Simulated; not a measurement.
Reactions of `OCO[SiH3]`.

Isolated molecules relaxed with PBE0-D4/def2-TZVP; ΔE leaves out vibrations. CBS: MP2 limit from def2 TZ/QZ plus the TZ coupled-cluster correction, frozen cores. This one scheme is used for every species. Functionals use def2-TZVPP. def2 core potentials past Kr. For Sn outer-core shells are correlated without core-valence functions, which leaves a few kJ/mol of doubt a bond. Scalar relativity is left out up to krypton. Each species was taken in one conformer, which may not be the lowest.

| reaction | r2SCAN-D4 (kJ/mol) | PBE-D4 (kJ/mol) | PBE0-D4 (kJ/mol) | CCSD(T)/CBS(def2) (kJ/mol) |
| --- | --- | --- | --- | --- |
| `OCO[SiH3]` + `COCO` → `OCOC[SiH3]` + `OCO` | 95 | 82 | 88 | 96 |
| `OCO[SiH3]` + `O[SiH2][Si](F)(Cl)Cl` → `F[Si]([SiH3])(Cl)Cl` + `OCO[SiH2]O` | -48 | -47 | -46 | -47 |
| `OCO[SiH3]` + H₂S → `OCS` + `O[SiH3]` | -2 | -6 | -4 | -6 |
| `OCO[SiH3]` → `OCO` + `[SiH2]` | 329 | 302 | 314 | 310 |
| `OCO[SiH3]` + `[OH][Zn][O][SiH3]` → `[SiH3][O][Zn][O][SiH3]` + `OCO` | -29 | -25 | -30 | -32 |
| `OCO[SiH3]` + `O=[CH][SnH3]` → `O=[C]([SiH3])[SnH3]` + `OCO` | 83 | 69 | 78 | 87 |

Largest T1 diagnostic: 0.016, for `[OH][Zn][O][SiH3]`.

Wall times of runs on species here: PBE0-D4/def2-TZVP vibrational analysis (10 runs), 0.9 s to 3.4 min each. They ran on 2 to 4 threads of various AMD EPYC, Arm Neoverse and Intel Xeon processors (where recorded), plus one NVIDIA H100 GPU for one of the runs. Some shared hosts and GPUs; development build.
